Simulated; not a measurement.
Stepwise reaction of `C[CH2][InH2]` with water, as a gas-phase model of exchange steps in deposition or etching. ΔE in kJ/mol.

Isolated molecules relaxed with PBE0-D4/def2-TZVP; ΔE leaves out vibrations. CBS: MP2 limit from def2 TZ/QZ plus the TZ coupled-cluster correction, frozen cores. This one scheme is used for every species. Functionals use def2-TZVPP. B3LYP here is the variant with VWN-RPA as its local correlation; programs differ in this. def2 core potentials past Kr. For In outer-core shells are correlated without core-valence functions, which leaves a few kJ/mol of doubt a bond. Each species was taken in one conformer, which may not be the lowest.

```json
{"step": "2", "reaction": "`C[CH2][InH][OH]` + H₂O → `C[CH2][In]([OH])[OH]` + H₂", "PBE-D4": "-17.7", "B3LYP-D4": "-17.0", "ωB97M-V": "-12.2", "CCSD(T)/CBS": "-19.9"}
```

Give the row of step 1, `C[CH2][InH2]` + H₂O → `C[CH2][InH][OH]` + H₂. (Estimate.)

Computed: 
```tsv
step	reaction	PBE-D4	B3LYP-D4	ωB97M-V	CCSD(T)/CBS
1	`C[CH2][InH2]` + H₂O → `C[CH2][InH][OH]` + H₂	-28.2	-26.1	-20.8	-29.4
```

By hand: ΔE of the 2 steps together at CCSD(T)/CBS.

(-29.4) + (-19.9) = -49.3 kJ/mol, or -24.6 kJ/mol a step.

In ΔE each step is higher than the one before. All are downhill at CCSD(T)/CBS. PBE-D4 differs from CCSD(T)/CBS by 1.2 to 2.2 kJ/mol a step. Isolated molecules leave out the surface, adducts and barriers. Largest T1 diagnostic: 0.015.

Wall times of runs on species here (2 to 12 atoms): PBE-D4/def2-TZVPP single point (5 runs), 0.1 to 3.2 s each; B3LYP-D4/def2-TZVPP single point (5 runs), 0.1 to 6.5 s each; PBE0-D4/def2-TZVP relaxation (5 runs), 0.15 to 68 s each; PBE0-D4/def2-TZVP vibrational analysis (5 runs), 0.15 s to 3.6 min each. They ran on 2 to 4 threads of Arm Neoverse V1 or Intel Xeon Platinum 8559C (where recorded). Some hosts were shared, and the program was a development build.
